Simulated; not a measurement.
**Nudged elastic band run: CH$_{9}$ClN$_{2}$Si**

Input:

```yaml
crystal:
  periodic: [false, false, false]
  atoms:
    - { symbol: Si, position_ang: [-2.024258, -1.228825, 0.866336] }
    - { symbol: Cl, position_ang: [-0.825824, -2.988292, 0.549358] }
    - { symbol: H, position_ang: [-3.380568, -1.6478, 0.583796] }
    - { symbol: H, position_ang: [-1.829785, -0.917027, 2.265168] }
    - { symbol: "N", position_ang: [-1.588043, 0.13029, -0.091195] }
    - { symbol: H, position_ang: [1.506007, 0.374725, 1.010991] }
    - { symbol: "N", position_ang: [1.039986, 0.924911, 0.23684] }
    - { symbol: C, position_ang: [1.923691, 0.77128, -0.985998] }
    - { symbol: H, position_ang: [-1.768325, -0.003527, -1.11189] }
    - { symbol: H, position_ang: [-0.577701, 0.47746, 0.030869] }
    - { symbol: H, position_ang: [1.135076, 1.929709, 0.554195] }
    - { symbol: H, position_ang: [1.512295, 1.395541, -1.797426] }
    - { symbol: H, position_ang: [1.900782, -0.285589, -1.304215] }
    - { symbol: H, position_ang: [2.976466, 1.067144, -0.806832] }
magnetization:
  spin_polarized: true
basis:
  gaussian: { orbitals: STO-3G }
hamiltonian:
  xc: b3lyp
neb:
  order_check: false
  images: 7
  f_tol: 0.05
  max_iterations: 14
  final_atoms:
    - { symbol: Si, position_ang: [-1.17079715, -0.32939, 0.36443579] }
    - { symbol: Cl, position_ang: [1.93422488, -2.16482108, 1.79407273] }
    - { symbol: H, position_ang: [-1.27743879, -1.51905138, -0.44528884] }
    - { symbol: H, position_ang: [-1.5678044, -0.46880333, 1.74538102] }
    - { symbol: "N", position_ang: [-2.02582498, 0.95286387, -0.36330943] }
    - { symbol: H, position_ang: [1.24887707, -1.03415655, 1.08522733] }
    - { symbol: "N", position_ang: [0.63376218, -0.01959318, 0.46003447] }
    - { symbol: C, position_ang: [1.33295882, 0.19849553, -0.8697976] }
    - { symbol: H, position_ang: [-2.14539755, 1.05236046, -1.38224715] }
    - { symbol: H, position_ang: [-2.34342672, 1.78864735, 0.14960934] }
    - { symbol: H, position_ang: [0.84157793, 0.82549625, 1.05519466] }
    - { symbol: H, position_ang: [0.93874475, 1.08467883, -1.40229511] }
    - { symbol: H, position_ang: [1.18576552, -0.69763369, -1.49635445] }
    - { symbol: H, position_ang: [2.41457743, 0.33090693, -0.69466578] }
  initial_path:
    images:
      - { positions_ang: [[-2.024258, -1.228825, 0.866336], [-0.825824, -2.988292, 0.549358], [-3.380568, -1.6478, 0.583796], [-1.829785, -0.917027, 2.265168], [-1.588043, 0.13029, -0.091195], [1.506007, 0.374725, 1.010991], [1.039986, 0.924911, 0.23684], [1.923691, 0.77128, -0.985998], [-1.768325, -0.003527, -1.11189], [-0.577701, 0.47746, 0.030869], [1.135076, 1.929709, 0.554195], [1.512295, 1.395541, -1.797426], [1.900782, -0.285589, -1.304215], [2.976466, 1.067144, -0.806832]] }
      - { positions_ang: [[-1.78621777, -1.07379258, 0.77904983], [-0.51507526, -2.8060318, 0.82402267], [-2.81696822, -1.64588046, 0.31215525], [-1.74849661, -0.77361519, 2.16793903], [-1.68689049, 0.25039849, -0.14267713], [1.46047976, 0.06298499, 1.0260844], [1.00134332, 0.74516441, 0.28289838], [1.81012046, 0.67726343, -0.96072679], [-1.8252351, 0.17304983, -1.15874743], [-0.99768832, 0.72655631, 0.05844698], [1.09964992, 1.70251311, 0.66783892], [1.3596453, 1.33072276, -1.71211366], [1.7855849, -0.35178217, -1.33408278], [2.85954712, 0.98244886, -0.81009065]] }
      - { positions_ang: [[-1.54817754, -0.91876016, 0.69176366], [-0.20432652, -2.62377159, 1.09868733], [-2.25336844, -1.64396093, 0.0405145], [-1.66720823, -0.63020338, 2.07071006], [-1.78573799, 0.37050699, -0.19415926], [1.41495252, -0.24875502, 1.04117779], [0.96270064, 0.56541782, 0.32895676], [1.69654992, 0.58324686, -0.93545559], [-1.88214521, 0.34962666, -1.20560486], [-1.41767564, 0.97565262, 0.08602495], [1.06422383, 1.47531722, 0.78148284], [1.2069956, 1.26590453, -1.62680133], [1.6703878, -0.41797534, -1.36395055], [2.74262823, 0.89775372, -0.81334931]] }
      - { positions_ang: [[-1.31013731, -0.76372774, 0.60447749], [0.10642222, -2.44151139, 1.373352], [-1.68976865, -1.64204139, -0.23112625], [-1.58591984, -0.48679157, 1.97348109], [-1.88458548, 0.49061548, -0.24564139], [1.36942528, -0.56049503, 1.05627119], [0.92405797, 0.38567122, 0.37501515], [1.58297939, 0.48923029, -0.91018438], [-1.93905531, 0.52620349, -1.25246229], [-1.83766295, 1.22474892, 0.11360293], [1.02879775, 1.24812133, 0.89512676], [1.0543459, 1.20108629, -1.54148899], [1.5551907, -0.48416851, -1.39381833], [2.62570935, 0.81305858, -0.81660796]] }
      - { positions_ang: [[-1.07209708, -0.60869532, 0.51719132], [0.41717096, -2.25925118, 1.64801666], [-1.12616887, -1.64012186, -0.502767], [-1.50463145, -0.34337976, 1.87625212], [-1.98343298, 0.61072397, -0.29712352], [1.32389804, -0.87223504, 1.07136458], [0.88541529, 0.20592463, 0.42107353], [1.46940885, 0.39521373, -0.88491317], [-1.99596542, 0.70278032, -1.29931972], [-2.25765027, 1.47384523, 0.14118091], [0.99337167, 1.02092545, 1.00877067], [0.9016962, 1.13626806, -1.45617666], [1.4399936, -0.55036167, -1.42368611], [2.50879046, 0.72836344, -0.81986662]] }
      - { positions_ang: [[-1.0967721, -0.53886899, 0.47900244], [0.79643444, -2.23564366, 1.68453068], [-1.16398635, -1.60985424, -0.48839746], [-1.52042469, -0.37473565, 1.84353434], [-1.99403098, 0.69625895, -0.31367], [1.3051428, -0.91271541, 1.07483027], [0.82250201, 0.14954518, 0.43081376], [1.43529634, 0.34603418, -0.88113428], [-2.03332345, 0.79017536, -1.32005158], [-2.27909438, 1.55254576, 0.14328802], [0.95542324, 0.97206815, 1.02037667], [0.91095834, 1.12337075, -1.44270627], [1.37643658, -0.58717968, -1.44185319], [2.48523721, 0.62899931, -0.78856641]] }
      - { positions_ang: [[-1.12144711, -0.46904266, 0.44081356], [1.17569792, -2.21203613, 1.7210447], [-1.20180383, -1.57958662, -0.47402792], [-1.53621792, -0.40609155, 1.81081657], [-2.00462898, 0.78179392, -0.33021647], [1.28638755, -0.95319579, 1.07829596], [0.75958873, 0.09316573, 0.440554], [1.40118384, 0.29685463, -0.87735539], [-2.07068149, 0.87757039, -1.34078343], [-2.30053849, 1.63124629, 0.14539512], [0.9174748, 0.92321085, 1.03198267], [0.92022048, 1.11047344, -1.42923588], [1.31287956, -0.62399768, -1.46002028], [2.46168395, 0.52963518, -0.7572662]] }
      - { positions_ang: [[-1.14612213, -0.39921633, 0.40262467], [1.5549614, -2.18842861, 1.75755872], [-1.23962131, -1.549319, -0.45965838], [-1.55201116, -0.43744744, 1.77809879], [-2.01522698, 0.8673289, -0.34676295], [1.26763231, -0.99367617, 1.08176165], [0.69667546, 0.03678628, 0.45029424], [1.36707133, 0.24767508, -0.87357649], [-2.10803952, 0.96496542, -1.36151529], [-2.32198261, 1.70994682, 0.14750223], [0.87952637, 0.87435355, 1.04358866], [0.92948261, 1.09757614, -1.4157655], [1.24932254, -0.66081569, -1.47818736], [2.43813069, 0.43027105, -0.72596599]] }
      - { positions_ang: [[-1.17079715, -0.32939, 0.36443579], [1.93422488, -2.16482108, 1.79407273], [-1.27743879, -1.51905138, -0.44528884], [-1.5678044, -0.46880333, 1.74538102], [-2.02582498, 0.95286387, -0.36330943], [1.24887707, -1.03415655, 1.08522733], [0.63376218, -0.01959318, 0.46003447], [1.33295882, 0.19849553, -0.8697976], [-2.14539755, 1.05236046, -1.38224715], [-2.34342672, 1.78864735, 0.14960934], [0.84157793, 0.82549625, 1.05519466], [0.93874475, 1.08467883, -1.40229511], [1.18576552, -0.69763369, -1.49635445], [2.41457743, 0.33090693, -0.69466578]] }
```

Launched with:

```bash
$ dft run input.yaml --threads 1 --pin off --max-ram 2048MiB --backend cpu --events-out ev --progress --plain --runs-dir out
```

Output, in part (warnings, iteration lines):

```
NEB end point (image 0): max|allowed force component| = 2.975e-2 eV/Å (the criterion of neb.relax_end_points is 1.000e-2)
NEB end point (image 8): max|allowed force component| = 1.246e-2 eV/Å (the criterion of neb.relax_end_points is 1.000e-2)
NEB iter   1: max|band force component| = 2.761e1 eV/Å  barrier→ = 6.6618 eV  barrier← = 6.4482 eV  Δτ_max = 0.2000 Å  (210 SCF iters)
NEB iter   2: max|band force component| = 3.806e0 eV/Å  barrier→ = 1.9140 eV  barrier← = 1.7005 eV  Δτ_max = 0.2000 Å  (176 SCF iters)
NEB iter   3: max|band force component| = 4.457e0 eV/Å  barrier→ = 1.1463 eV  barrier← = 0.9327 eV  Δτ_max = 0.1009 Å  (177 SCF iters)
NEB iter   4: max|band force component| = 1.520e0 eV/Å  barrier→ = 0.9686 eV  barrier← = 0.7551 eV  Δτ_max = 0.2000 Å  (176 SCF iters)
NEB iter   5: max|band force component| = 2.040e0 eV/Å  barrier→ = 1.0047 eV  barrier← = 0.7911 eV  Δτ_max = 0.0998 Å  (178 SCF iters)
NEB iter   6: max|band force component| = 5.802e-1 eV/Å  barrier→ = 0.9989 eV  barrier← = 0.7853 eV  Δτ_max = 0.1999 Å  (176 SCF iters)
NEB iter   7: max|band force component| = 6.806e-1 eV/Å  barrier→ = 0.9535 eV  barrier← = 0.7399 eV  Δτ_max = 0.1022 Å  (180 SCF iters)
NEB iter   8: max|band force component| = 7.410e-1 eV/Å  barrier→ = 0.9053 eV  barrier← = 0.6918 eV  Δτ_max = 0.0501 Å  (177 SCF iters)
NEB iter   9: max|band force component| = 3.286e-1 eV/Å  barrier→ = 0.8492 eV  barrier← = 0.6357 eV  CI = image 4  Δτ_max = 0.1002 Å  (178 SCF iters)
NEB iter  10: max|band force component| = 2.935e-1 eV/Å  barrier→ = 0.8054 eV  barrier← = 0.5918 eV  CI = image 4  Δτ_max = 0.1005 Å  (177 SCF iters)
NEB iter  11: max|band force component| = 2.411e-1 eV/Å  barrier→ = 0.7632 eV  barrier← = 0.5496 eV  CI = image 4  Δτ_max = 0.1006 Å  (174 SCF iters)
NEB iter  12: max|band force component| = 3.598e-1 eV/Å  barrier→ = 0.7461 eV  barrier← = 0.5325 eV  CI = image 5  Δτ_max = 0.0501 Å  (172 SCF iters)
NEB iter  13: max|band force component| = 2.495e-1 eV/Å  barrier→ = 0.7478 eV  barrier← = 0.5342 eV  CI = image 5  Δτ_max = 0.0998 Å  (172 SCF iters)
NEB iter  14: max|band force component| = 2.501e-1 eV/Å  barrier→ = 0.7612 eV  barrier← = 0.5476 eV  CI = image 5  Δτ_max = 0.0500 Å  (170 SCF iters)
Error: NEB band did not converge after 14 iterations: max|band force component| = 2.50e-1 eV/Å (threshold 5.0e-2); raise `neb.max_iterations` in a new run, which can start from the last band evaluated (`neb.initial_path`, with `crystal.atoms` and `neb.final_atoms` set to its first and last images), …
```

It did not converge within its limit. The band didn't meet its force threshold, so its energies are provisional: the largest band force was still 0.25 eV/Å, and over the last iterations the top moved between 0.75 and 0.76 eV. The orbitals stay closed-shell, which can raise the energy where a bond breaks towards radicals; this wasn't checked here. Limits of this set-up: minimal basis.

Final band (atoms are numbered from 1 in the order of the input):

| image | path coordinate (Å) | energy (eV) | Si1–Cl2 (Å) | Si1–N7 (Å) | Cl2–H6 (Å) |
| --- | --- | --- | --- | --- | --- |
| 0 | 0.00 | 0.00 | 2.15 | 3.80 | 4.12 |
| 1 | 0.96 | 0.01 | 2.15 | 3.64 | 3.29 |
| 2 | 1.92 | 0.05 | 2.16 | 3.38 | 2.54 |
| 3 | 2.89 | 0.36 | 2.16 | 3.02 | 2.44 |
| 4 | 3.85 | 0.65 | 2.20 | 2.45 | 2.28 |
| 5 | 4.85 | 0.76 | 2.38 | 2.04 | 1.88 |
| 6 | 5.84 | 0.56 | 3.07 | 1.87 | 1.55 |
| 7 | 6.82 | 0.24 | 3.70 | 1.84 | 1.50 |
| 8 | 7.81 | 0.21 | 3.88 | 1.83 | 1.50 |

Time of the run: 14 min on 1 thread of AMD EPYC 7R43 64-Core Processor (Zen 3) (shared host), peak memory 0.18 GiB.
